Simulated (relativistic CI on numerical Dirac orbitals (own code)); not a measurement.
## What each ingredient does to the levels of At XVIII

Base calculation: Dirac-Coulomb-Breit CI, separate exchange-only KLI orbitals for each configuration, a model potential for QED, unscaled Slater integrals.

CI space (outside the closed core [Kr] 4d10): 4f14.5s2.5p6, 4f14.5s2.5p5.5d, 4f14.5s.5p6.5d, 4f14.5s2.5p5.5f, 4f14.5s2.5p5.5g, 4f14.5s.5p6.5f, 4f14.5s2.5p5.6s, 4f13.5s2.5p6.5d, 4f14.5s2.5p5.6p, 4f14.5s.5p6.5g, 4f14.5p6.5d2, 4f14.5p5.5d3, 4f14.5p5.5d2.5f, 4f14.5p5.5d2.5g, 4f14.5p5.5d2.6s. Double excitations out of closed p, d and f shells are left out; levels of such configurations are missing from the list, as are those of other unlisted configurations, and high levels can miss mixing partners. These lack a partner that the ground configuration has and come out too high: 4f13.5s2.5p6.5d, 4f14.5s2.5p5.6p.

Variants: (1) QED terms removed. Shifts of the energy above 4f14.5s2.5p6 1S_0, in cm⁻¹, for the lowest level and the first level of each name with at least 55 % of one term (blank where a level changes its place among those of its configuration and J or its character, or is not in the variant):

```
                Level     Base   Δ(1)
    4f14.5s2.5p6 1S_0        0      0
4f14.5s2.5p5.5d 3P°_0   597113   +598
4f14.5s2.5p5.5d 3P°_1   613180   +585
4f14.5s2.5p5.5d 3F°_3   627914   +599
4f14.5s2.5p5.5d 3F°_4   660111   +485
4f14.5s2.5p5.5d 3D°_3   693403   +483
4f14.5s2.5p5.5d 3F°_2   908362   +435
4f14.5s2.5p5.5d 1P°_1  1000721   +435
4f14.5s2.5p5.6s 3P°_2  1287451  -1072
4f14.5s2.5p5.6s 1P°_1  1295706  -1072
  4f14.5s.5p6.5d 3D_1  1336463  +2836
  4f14.5s.5p6.5d 3D_2  1353904  +2905
  4f14.5s.5p6.5d 3D_3  1390665  +2656
 4f14.5s2.5p5.5f 3G_5  1439248   +471
```

At this charge energies of transitions that change n are usually good to better than 1 %, and those within a shell (Δn = 0) to a few per cent.

Ionisation energy from the two ground configurations alone: base 437.983 eV. The NIST ASD value (theoretical) is 452 eV. The gap of more than 2 % comes from missing correlation, or from a tabulated value that is itself an estimate.

LS names give the leading component of a level, which can be under half, so a name can repeat, a term be missing and a line seem to break the LS rules.

Cost: of two timed runs behind this, the shorter needed 1.1 s of wall time and the longer 1.4 s, on one thread of AMD EPYC 9R45 (Zen 5). The hosts were shared with other jobs, which can slow a run.
